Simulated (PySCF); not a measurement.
C₃H₉FN₂Si (charge +1 and doublet state).
Z-matrix (Å and degrees, GFN2-xTB geometry), rows numbered from 1:
```
C 
C   1  1.5357
C   2  1.5296  1  114.72
N   3  1.4138  2  108.66  1  -132.72
Si  4  1.7416  3  117.46  2     7.44
F   5  1.5885  4  110.10  3  -115.98
N   2  1.4159  1  112.77  3  -123.44
H   1  1.0859  2  110.07  3   -57.03
H   1  1.0866  2  110.51  3  -176.57
H   1  1.0872  2  109.94  3    63.59
H   2  1.1071  1  105.58  3   118.31
H   3  1.0997  2  111.91  1   104.47
H   3  1.1018  2  109.68  1   -11.73
H   4  1.0086  3  116.42  2  -172.70
H   5  1.4360  4  118.13  3   114.82
H   7  1.0088  2  115.80  1   -47.24
```

The hyperfine couplings belong to this conformer and change with its torsions.

As a line formula: `C[C@@H]1C[NH+][Si@@H](F)N1` [radical] (charge +1).

Theory: PySCF 2.14.0, UKS B3LYP, pcH-1 on C F H N Si, non-relativistic, mean-field spin-orbit, GIAO. Geometry: GFN2-xTB; no solvent, vibrations or thermal averaging. Couplings are sensitive to structure, and on GFN2-xTB geometries they can be far from those on DFT ones, by a factor of two or more for some ions and for spin on atoms past the first row. Stability of the SCF solution: not tested.

Largest spin populations (Mulliken): N7 (+0.46), N4 (+0.43), H11 (+0.07) and H13 (+0.07).

How do the β-proton couplings of this frozen conformer go with θ, the angle between the C–H bond and the normal to the plane of the spin centre's three neighbours, both seen down the bond from centre to carbon?

```json
{"β H": "H12", "on": "C3", "centre": "N4", "θ (°)": "41", "cos²θ": "0.57", "a (G)": "+38.83"}
{"β H": "H13", "on": "C3", "centre": "N4", "θ (°)": "23", "cos²θ": "0.85", "a (G)": "+63.83"}
{"β H": "H11", "on": "C2", "centre": "N7", "θ (°)": "22", "cos²θ": "0.86", "a (G)": "+68.52"}
```

Couplings in gauss use g_iso = 2.0040.

The run took 96 s of wall time (grids of density and orbitals included) on one thread, Arm Neoverse V1 (aarch64) (shared host), and the process peaked at 1.0 GiB of memory.
